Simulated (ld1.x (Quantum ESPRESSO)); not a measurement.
**Pseudopotential generation for Es (Z = 99): TM semilocal, PBE, scalar-relativistic.**

Input for ld1.x (Quantum ESPRESSO) 7.5:

```
&input
   title='Es', zed=99., rel=1, dft='PBE', iswitch=3,
   config='[Rn] 5f11 6d0 7s1 7p0',
   nld=4, rlderiv=4.10, eminld=-7.0, emaxld=5.0, deld=0.02
 /
 &inputp
   pseudotype=1, tm=.true., lloc=2,
   nlcc=.false.,
   file_pseudopw='Es.pp', file_wfcaegen='ae.wfc', file_wfcncgen='nc.wfc'
 /
4
6S  1  0   2.00   0.00  1.60  1.60  0.0
6P  2  1   6.00   0.00  2.60  2.60  0.0
5F  4  3  11.00   0.00  1.15  1.15  0.0
6D  3  2   0.00   0.00  3.80  3.80  0.0
 &test
   configts(1)='5f11 6s2 6p6 6d0 7s1 7p0'
 /
```

Command:

```bash
ld1.x < Es.in > Es.out
```

Resulting log (shortened: banner, matrices, multipoles, cross overlaps and the repeated all-electron block are left out):

```
Program LD1 v.7.5
     --------------------------- All-electron run ----------------------------

     Es
     scalar relativistic calculation

     atomic number is 99.00
     dft =PBE   lsd =0 sic =0 latt =0  beta=0.20 tr2=1.0E-14
     Exchange-correlation= PBE
                           (   1   4   3   4   0   0   0)
     mesh =1297 r(mesh) =  99.97100 a.u. xmin = -7.00 dx = 0.01250
     1 Ry =  13.60569312 eV, c = 137.03599908

     n l     nl                  e(Ry)          e(Ha)          e(eV)
     1 0     1S 1( 2.00)    -10244.4368     -5122.2184   -139382.6627
     2 0     2S 1( 2.00)     -1971.6748      -985.8374    -26826.0023
     2 1     2P 1( 6.00)     -1588.1257      -794.0629    -21607.5513
     3 0     3S 1( 2.00)      -509.5021      -254.7510     -6932.1292
     3 1     3P 1( 6.00)      -404.9602      -202.4801     -5509.7644
     4 0     4S 1( 2.00)      -135.5036       -67.7518     -1843.6211
     4 1     4P 1( 6.00)      -101.5121       -50.7560     -1381.1422
     3 2     3D 1(10.00)      -325.2163      -162.6081     -4424.7927
     5 0     5S 1( 2.00)       -31.3358       -15.6679      -426.3459
     5 1     5P 1( 6.00)       -20.4922       -10.2461      -278.8099
     4 2     4D 1(10.00)       -71.1372       -35.5686      -967.8712
     6 0     6S 1( 2.00)        -4.7728        -2.3864       -64.9375
     5 2     5D 1(10.00)       -10.1562        -5.0781      -138.1816
     4 3     4F 1(14.00)       -40.2219       -20.1110      -547.2469
     6 1     6P 1( 6.00)        -2.2994        -1.1497       -31.2846
     5 3     5F 1(11.00)        -0.8273        -0.4136       -11.2556
     6 2     6D 1( 0.00)        -0.4654        -0.2327        -6.3322
     7 0     7S 1( 1.00)        -0.6953        -0.3476        -9.4597
     7 1     7P 1( 0.00)        -0.3771        -0.1885        -5.1303

     final scf error:  6.0E-15 reached in  31 iterations

     Etot =  -67661.560071 Ry,  -33830.780036 Ha, -920582.422552 eV

     Ekin =   82664.806757 Ry,   41332.403379 Ha, 1124711.992813 eV
     Encl = -174104.617870 Ry,  -87052.308935 Ha,-2368814.002031 eV
     Eh   =   24859.028555 Ry,   12429.514278 Ha,  338224.313859 eV
     Exc  =   -1080.777514 Ry,    -540.388757 Ha,  -14704.727193 eV

     normalization and overlap integrals

     s(1S/1S) =  1.000000  <r> =   0.0122  <r2> =    0.0002  r(max) =   0.0070
     s(2S/2S) =  1.000000  <r> =   0.0510  <r2> =    0.0031  r(max) =   0.0431
     s(2P/2P) =  1.000000  <r> =   0.0487  <r2> =    0.0029  r(max) =   0.0375
     s(3S/3S) =  1.000000  <r> =   0.1320  <r2> =    0.0200  r(max) =   0.1215
     s(3P/3P) =  1.000000  <r> =   0.1382  <r2> =    0.0222  r(max) =   0.1262
     s(4S/4S) =  1.000000  <r> =   0.2837  <r2> =    0.0908  r(max) =   0.2705
     s(4P/4P) =  1.000000  <r> =   0.3093  <r2> =    0.1086  r(max) =   0.2952
     s(3D/3D) =  1.000000  <r> =   0.1262  <r2> =    0.0186  r(max) =   0.1046
     s(5S/5S) =  1.000000  <r> =   0.5772  <r2> =    0.3724  r(max) =   0.5515
     s(5P/5P) =  1.000000  <r> =   0.6550  <r2> =    0.4814  r(max) =   0.6172
     s(4D/4D) =  1.000000  <r> =   0.3197  <r2> =    0.1175  r(max) =   0.2952
     s(6S/6S) =  1.000000  <r> =   1.2755  <r2> =    1.8198  r(max) =   1.1675
     s(5D/5D) =  1.000000  <r> =   0.7579  <r2> =    0.6524  r(max) =   0.6907
     s(4F/4F) =  1.000000  <r> =   0.3100  <r2> =    0.1117  r(max) =   0.2541
     s(6P/6P) =  1.000000  <r> =   1.6293  <r2> =    2.9997  r(max) =   1.4260
     s(5F/5F) =  1.000000  <r> =   1.1531  <r2> =    1.6639  r(max) =   0.8436
     s(6D/6D) =  1.000000  <r> =   3.0447  <r2> =   11.0814  r(max) =   2.2364
     s(7S/7S) =  1.000000  <r> =   3.5356  <r2> =   14.0607  r(max) =   3.0568
     s(7P/7P) =  1.000000  <r> =   4.9841  <r2> =   27.9097  r(max) =   4.3379

     ------------------------ End of All-electron run ------------------------

     --------------------- Generating NC pseudopotential ---------------------

      Generating local pot.: lloc=2, matching radius rcloc =   3.8000

      Wfc   6S  rcut= 1.616  Using Troullier-Martins method

      Wfc   6P  rcut= 2.598  Using Troullier-Martins method

      Wfc   5F  rcut= 1.139  Using Troullier-Martins method

     ------------------- End of pseudopotential generation -------------------

     Computing logarithmic derivative in   4.10067

       Warning: n=3, l=1 expected 1 nodes, found 0
       Setting wfc to zero for this iteration
       (This warning will only be printed once per wavefunction)

     Computing logarithmic derivative in   4.10067
     Computing the partial wave expansion
     R is outside the sphere for l=    0 j= 0.00
     R is outside the sphere for l=    1 j= 0.00
       no projector for channel:   2
     R is outside the sphere for l=    3 j= 0.00

     ---------------------- Testing the pseudopotential ----------------------

     Es
     scalar relativistic calculation

     atomic number is 99.00   valence charge is 21.00
     dft =PBE   lsd =0 sic =0 latt =0  beta=0.20 tr2=1.0E-14
     mesh =1297 r(mesh) =  99.97100 xmin = -7.00 dx = 0.01250

     n l     nl             e AE (Ry)        e PS (Ry)    De AE-PS (Ry)
     4 3     5F   1(11.00)       -0.82727       -0.82720       -0.00008
     1 0     6S   1( 2.00)       -4.77282       -4.77283        0.00001
     2 1     6P   1( 6.00)       -2.29937       -2.29937        0.00000
     3 2     6D   1( 0.00)       -0.46540       -0.46540        0.00000
     2 0     7S   1( 1.00)       -0.69528       -0.71598        0.02070  !
     3 1     7P   1( 0.00)       -0.37707       -0.37707        0.00000

     eps = 3.1E-15  iter = 15

     Etot =  -67661.560071 Ry,  -33830.780036 Ha, -920582.422552 eV
     Etotps =  -287.151319 Ry,    -143.575659 Ha,   -3906.892721 eV

     Ekin =     210.511298 Ry,     105.255649 Ha,    2864.152120 eV
     Encl =    -571.555753 Ry,    -285.777876 Ha,   -7776.412178 eV
     Ehrt =     262.341745 Ry,     131.170873 Ha,    3569.341278 eV
     Ecxc =     -27.511096 Ry,     -13.755548 Ha,    -374.307524 eV
     Epseu=    -160.937513 Ry,     -80.468757 Ha,   -2189.666418 eV

     ---------------------- End of pseudopotential test ----------------------
```

Generation and configuration tests took about 6.2 s on one core of a shared server CPU.

Transferability test of the new file with ld1.x, input:

```
&input
   title='Es', zed=99., rel=1, dft='PBE', iswitch=2,
   config='[Rn] 5f11 6d0 7s1 7p0'
 /
 &test
   file_pseudo='Es.pp', nconf=8,
   configts(1)='5f11 6s2 6p6 6d0 7s1 7p0',
   configts(2)='5f11 6s2 6p6 6d0 7s2 7p0',
   configts(3)='5f11 6s2 6p6 6d0 7s0 7p0',
   configts(4)='5f10 6s2 6p6 6d0 7s0 7p0',
   configts(5)='5f11 6s1 6p6 6d0 7s2 7p0',
   configts(6)='5f11 6s2 6p6 6d0 7s0 7p2',
   configts(7)='5f10 6s2 6p6 6d1 7s1 7p0',
   configts(8)='5f11 6s2 6p6 6d1 7s0 7p0'
 /
```

```bash
ld1.x < Es.test.in > Es.test.out
```

Pseudopotential blocks of its output, shortened (energy terms left out; the distinct warnings before each block abridged to one line each):

```
     Warning: n=3, l=1 expected 1 nodes, found 0
     ---------------------- Testing the pseudopotential ----------------------

     n l     nl             e AE (Ry)        e PS (Ry)    De AE-PS (Ry)
     4 3     5F   1(11.00)       -0.82727       -0.82720       -0.00008
     1 0     6S   1( 2.00)       -4.77282       -4.77283        0.00001
     2 1     6P   1( 6.00)       -2.29937       -2.29937        0.00000
     3 2     6D   1( 0.00)       -0.46540       -0.46540        0.00000
     2 0     7S   1( 1.00)       -0.69528       -0.71598        0.02070  !
     3 1     7P   1( 0.00)       -0.37707       -0.37707        0.00000

     eps = 3.5E-15  iter = 19

     Etot =  -67661.560071 Ry,  -33830.780036 Ha, -920582.422552 eV
     Etotps =  -287.151320 Ry,    -143.575660 Ha,   -3906.892743 eV

     ---------------------- End of pseudopotential test ----------------------

          ---------------------- Testing the pseudopotential ----------------------

     n l     nl             e AE (Ry)        e PS (Ry)    De AE-PS (Ry)
     4 3     5F   1(11.00)       -0.33286       -0.32194       -0.01093  !
     1 0     6S   1( 2.00)       -4.27498       -4.26414       -0.01084  !
     2 1     6P   1( 6.00)       -1.80269       -1.79282       -0.00987  !
     3 2     6D   1( 0.00)       -0.04597       -0.04086       -0.00512  !
     2 0     7S   1( 2.00)       -0.29459       -0.30488        0.01029  !
     3 1     7P   1( 0.00)       -0.06251       -0.06251        0.00000

     eps = 3.1E-15  iter = 20

     Etot =  -67662.049794 Ry,  -33831.024897 Ha, -920589.085574 eV
     Etotps =  -287.656678 Ry,    -143.828339 Ha,   -3913.768492 eV
     dEtot_ae =      -0.489723 Ry
     dEtot_ps =      -0.505358 Ry,   Delta E=       0.015635 Ry

     ---------------------- End of pseudopotential test ----------------------

          ---------------------- Testing the pseudopotential ----------------------

     n l     nl             e AE (Ry)        e PS (Ry)    De AE-PS (Ry)
     4 3     5F   1(11.00)       -1.39829       -1.41233        0.01404  !
     1 0     6S   1( 2.00)       -5.34865       -5.36246        0.01381  !
     2 1     6P   1( 6.00)       -2.87031       -2.88231        0.01200  !
     3 2     6D   1( 0.00)       -0.96080       -0.96862        0.00783  !
     2 0     7S   1( 0.00)       -1.14456       -1.17902        0.03446  !
     3 1     7P   1( 0.00)       -0.73333       -0.73333        0.00000

     eps = 1.2E-15  iter = 19

     Etot =  -67660.642797 Ry,  -33830.321398 Ha, -920569.942397 eV
     Etotps =  -286.206273 Ry,    -143.103137 Ha,   -3894.034726 eV
     dEtot_ae =       0.917274 Ry
     dEtot_ps =       0.945047 Ry,   Delta E=      -0.027772 Ry

     ---------------------- End of pseudopotential test ----------------------

          ---------------------- Testing the pseudopotential ----------------------

     n l     nl             e AE (Ry)        e PS (Ry)    De AE-PS (Ry)
     4 3     5F   1(10.00)       -2.48922       -2.49184        0.00262
     1 0     6S   1( 2.00)       -6.40609       -6.41082        0.00473
     2 1     6P   1( 6.00)       -3.84053       -3.85284        0.01232  !
     3 2     6D   1( 0.00)       -1.72349       -1.72187       -0.00162
     2 0     7S   1( 0.00)       -1.78315       -1.83638        0.05323  !
     3 1     7P   1( 0.00)       -1.25099       -0.37530       -0.87569  !

     eps = 8.9E-15  iter = 18

     Etot =  -67658.706262 Ry,  -33829.353131 Ha, -920543.594506 eV
     Etotps =  -284.264113 Ry,    -142.132056 Ha,   -3867.610286 eV
     dEtot_ae =       2.853809 Ry
     dEtot_ps =       2.887207 Ry,   Delta E=      -0.033399 Ry

     ---------------------- End of pseudopotential test ----------------------

          ---------------------- Testing the pseudopotential ----------------------

     n l     nl             e AE (Ry)        e PS (Ry)    De AE-PS (Ry)
     4 3     5F   1(11.00)       -1.21164       -1.18537       -0.02627  !
     1 0     6S   1( 1.00)       -5.14778       -5.12387       -0.02391  !
     2 1     6P   1( 6.00)       -2.61278       -2.59778       -0.01500  !
     3 2     6D   1( 0.00)       -0.62773       -0.61518       -0.01255  !
     2 0     7S   1( 2.00)       -0.80479       -0.82572        0.02093  !
     3 1     7P   1( 0.00)       -0.43421       -0.43421        0.00000

     eps = 1.0E-15  iter = 19

     Etot =  -67657.356366 Ry,  -33828.678183 Ha, -920525.228224 eV
     Etotps =  -282.973715 Ry,    -141.486858 Ha,   -3850.053535 eV
     dEtot_ae =       4.203706 Ry
     dEtot_ps =       4.177605 Ry,   Delta E=       0.026101 Ry

     ---------------------- End of pseudopotential test ----------------------

          BEWARE! Errors in PS-KS equations
     ---------------------- Testing the pseudopotential ----------------------

     n l     nl             e AE (Ry)        e PS (Ry)    De AE-PS (Ry)
     4 3     5F   1(11.00)       -0.59265       -1.41233        0.81967  !
     1 0     6S   1( 2.00)       -4.54084       -5.36246        0.82162  !
     2 1     6P   1( 6.00)       -2.06529       -2.88231        0.81702  !
     3 2     6D   1( 0.00)       -0.22010       -0.21923       -0.00087
     2 0     7S   1( 0.00)       -0.44519       -0.46578        0.02059  !
     3 1     7P   1( 2.00)       -0.16732       -0.16732        0.00000

     eps = 8.2E-15  iter = 30

     Etot =  -67661.538624 Ry,  -33830.769312 Ha, -920582.130752 eV
     Etotps =  -286.540923 Ry,    -143.270462 Ha,   -3898.587872 eV
     dEtot_ae =       0.021447 Ry
     dEtot_ps =       0.610397 Ry,   Delta E=      -0.588950 Ry

     ---------------------- End of pseudopotential test ----------------------

          ---------------------- Testing the pseudopotential ----------------------

     n l     nl             e AE (Ry)        e PS (Ry)    De AE-PS (Ry)
     4 3     5F   1(10.00)       -1.15145       -1.14660       -0.00485
     1 0     6S   1( 2.00)       -5.06043       -5.05582       -0.00461
     2 1     6P   1( 6.00)       -2.52033       -2.52328        0.00295
     3 2     6D   1( 1.00)       -0.56287       -0.55837       -0.00451
     2 0     7S   1( 1.00)       -0.75933       -0.78721        0.02788  !
     3 1     7P   1( 0.00)       -0.40941       -0.40941        0.00000

     eps = 7.5E-15  iter = 17

     Etot =  -67661.082117 Ry,  -33830.541058 Ha, -920575.919647 eV
     Etotps =  -286.677705 Ry,    -143.338853 Ha,   -3900.448884 eV
     dEtot_ae =       0.477955 Ry
     dEtot_ps =       0.473615 Ry,   Delta E=       0.004340 Ry

     ---------------------- End of pseudopotential test ----------------------

          ---------------------- Testing the pseudopotential ----------------------

     n l     nl             e AE (Ry)        e PS (Ry)    De AE-PS (Ry)
     4 3     5F   1(11.00)       -0.76064       -0.77591        0.01527  !
     1 0     6S   1( 2.00)       -4.70191       -4.71540        0.01349  !
     2 1     6P   1( 6.00)       -2.23382       -2.24537        0.01155  !
     3 2     6D   1( 1.00)       -0.42675       -0.43309        0.00633  !
     2 0     7S   1( 0.00)       -0.66506       -0.69023        0.02517  !
     3 1     7P   1( 0.00)       -0.36126       -0.36126        0.00000

     eps = 1.3E-15  iter = 21

     Etot =  -67661.326111 Ry,  -33830.663056 Ha, -920579.239363 eV
     Etotps =  -286.897340 Ry,    -143.448670 Ha,   -3903.437160 eV
     dEtot_ae =       0.233960 Ry
     dEtot_ps =       0.253981 Ry,   Delta E=      -0.020021 Ry

     ---------------------- End of pseudopotential test ----------------------
```
